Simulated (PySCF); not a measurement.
CH2N, charge -1, singlet, at the geometry optimised at the base level (a state made from the parent by changing its charge) (in this run its highest filled SCF level lies above zero, so its values depend strongly on the basis, on diffuse functions most of all). Base run: PBE/3-21G, frequencies (PySCF).

Input for PySCF:
```python
from pyscf import gto, scf, dft
from pyscf.hessian import thermo

mol = gto.Mole()
mol.atom = '''
    C    -0.47805049    0.09198493    0.01175383
    N     0.75409052   -0.14509966   -0.01854083
    H    -1.38068259   -0.68525781    0.06860165
    H    -1.02964813    1.14904586   -0.00933882
'''
mol.basis = '3-21g'
mol.charge = -1
mol.verbose = 3
mol.build()

mf = dft.RKS(mol)
mf.xc = 'pbe'
mf.kernel()
hess = mf.Hessian().kernel()
freq = thermo.harmonic_analysis(mf.mol, hess)
thermo.dump_normal_mode(mf.mol, freq)
th = thermo.thermo(mf, freq['freq_au'], 298.15, 101325)
thermo.dump_thermo(mf.mol, th)
```

The base run was repeated with changes; each row names its change, and settings that it needs were set with it.

```
change                                          lowest frequency (cm⁻¹, imaginary negative)  highest frequency (cm⁻¹)  ZPE (kcal/mol)  G - E (kcal/mol)  S (cal/mol/K)  symmetry number
----------------------------------------------  -------------------------------------------  ------------------------  --------------  ----------------  -------------  ---------------
base                                                                                    996                      2195           13.33              0.17           52.2                2
basis, same geometry = def2-TZVP                                                       1011                      2192           13.06             -0.11           52.2                2
temperature (K) = 400                                                                   996                      2195           13.33             -5.29           54.9                2
geometry = optimised, then displaced by 0.05 Å                                         1003                      2194           12.46             -1.17           53.8                1
pressure (Pa) = 100                                                                     996                      2195           13.33             -3.93           66.0                2
temperature (K) = 1500                                                                  996                      2195           13.33            -77.19           73.6                2
basis, same geometry = STO-3G                                                           991                      2450           15.07              1.91           52.2                2
grids.level = 5                                                                         996                      2195           13.33              0.17           52.2                2
grids.level = 1                                                                         997                      2195           13.33              0.17           52.2                2
```

Harmonic values, unscaled, for an ideal gas; the base geometry was optimised at the base level, and rows that don't name a geometry use it.
